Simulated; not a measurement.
Calculated with an electronic-structure code (gas phase, PBE0-D4/def2-TZVP geometries, no zero-point term in ΔE). CCSD(T)/CBS adds triple-zeta CCSD(T) − MP2 to the extrapolated MP2 energy (def2 sets, frozen cores). This one scheme is used for every species. DFT in def2-TZVPP. def2 core potentials past Kr. For Hf outer-core shells are correlated without core-valence functions, which leaves a few kJ/mol of doubt a bond. One conformer a species, not always the lowest.

Consider the redistribution: `C[N](C)[Hf]([F])([SH])[Cl]` + `O[SiH]` → `[OH][Hf]([F])([SH])[Cl]` + `CN(C)[SiH]`.

CCSD(T)/CBS gives -12.7 kcal/mol.

(1) Another level gave -14.1 kcal/mol. Which?
A. LC-ωPBE/def2-TZVPP
B. PBE/def2-TZVPP
C. RPA@PBE/def2-TZVPP
D. SCS-MP2/def2-TZVPP

Largest T1 diagnostic among the species: 0.016.

## Answers

(1) B. PBE -14.1, LC-ωPBE -15.4, RPA@PBE/def2-TZVPP -10.4, SCS-MP2/def2-TZVPP -11.9 kcal/mol.

In def2-TZVPP, CCSD(T) changes the Hartree–Fock value by +2.4 kcal/mol (the triples alone add +0.2 kcal/mol) and MP2 changes it by +2.6 kcal/mol. At CCSD(T), def2-SVP lies −2.1 kcal/mol from the extrapolated value and def2-TZVPP +0.9 kcal/mol.

CCSD(T)/CBS has its own doubt, a few kJ/mol and more with outer-core shells, so smaller differences from it don't rank the levels.

Wall-clock times of runs on species here: PBE0-D4/def2-TZVP vibrational analysis (4 runs), 6 s to 2.6 min each. They ran on 2 to 4 threads of AMD EPYC 7R13 or Arm Neoverse V2 (where recorded), plus one NVIDIA H100 GPU for one of the runs. Some shared hosts and GPUs; development build.
